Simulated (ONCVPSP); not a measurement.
Configuration tests for Po (ONCV)

ONCVPSP 4.0.1 input, shortened (lines: element, Z, core and valence counts, functional; n l f; lmax; l rc ep ncon nbas qcut; lloc lpopt rc5 dvloc0; l nproj debl; icmod fcfact rcfact), PBE, fully relativistic:

```
  Po 84.00   12    3        4      upf
    1    0    2.00
    2    0    2.00
    2    1    6.00
    3    0    2.00
    3    1    6.00
    3    2   10.00
    4    0    2.00
    4    1    6.00
    4    2   10.00
    4    3   14.00
    5    0    2.00
    5    1    6.00
    5    2   10.00
    6    0    1.50
    6    1    4.50
    2
    0    1.55    0.00    4    9    3.30
    1    1.85    0.00    3    8    5.10
    2    1.70    0.00    5    9    9.30
    4    5    1.00    0.00
    0    2    1.00
    1    2    1.10
    2    2    2.50
    0    0.00    0.00
```

Open shells are filled in proportion to 2j + 1.

Energies are relative to the spin-unpolarised reference configuration 5d10 6s1.5 6p4.5; without spin polarisation the order of configurations can differ from experiment.

Q: Give the all-electron excitation energy and the error of the potential for: 5d10 6s2 6p4; 5d10 6s2 6p3; 5d10 6s2 6p2; 5d10 6s0 6p6.

A:

```json
{"valence configuration": "5d10 6s2 6p4", "charge": "0", "ΔE all-electron (eV)": "-5.546", "error AE − PS (meV)": "-1.7"}
{"valence configuration": "5d10 6s2 6p3", "charge": "+1", "ΔE all-electron (eV)": "3.841", "error AE − PS (meV)": "-4.9"}
{"valence configuration": "5d10 6s2 6p2", "charge": "+2", "ΔE all-electron (eV)": "21.038", "error AE − PS (meV)": "-9.5"}
{"valence configuration": "5d10 6s0 6p6", "charge": "0", "ΔE all-electron (eV)": "17.097", "error AE − PS (meV)": "-8.6"}
```

Levels in the configuration 5d10 6s2 6p3:

```tsv
level	all-electron (eV)	pseudo (eV)
5d j=5/2	-40.211	-40.162
5d j=3/2	-43.660	-43.606
6s j=1/2	-24.878	-24.875
6p j=3/2	-12.214	-12.219
6p j=1/2	-15.023	-15.025
```

Note: ghosts flagged at negative energy: s at -157.7 eV, p3/2 at -77.3 eV, p1/2 at -118.8 eV; GHOST(+) flagged for s at 149.2 eV, p3/2 at 371.2 eV. A true bound ghost makes a file unfit for plane-wave use.

Time and hardware: the ONCVPSP run behind this needed 8.2 s of wall time on one thread (processor not recorded).
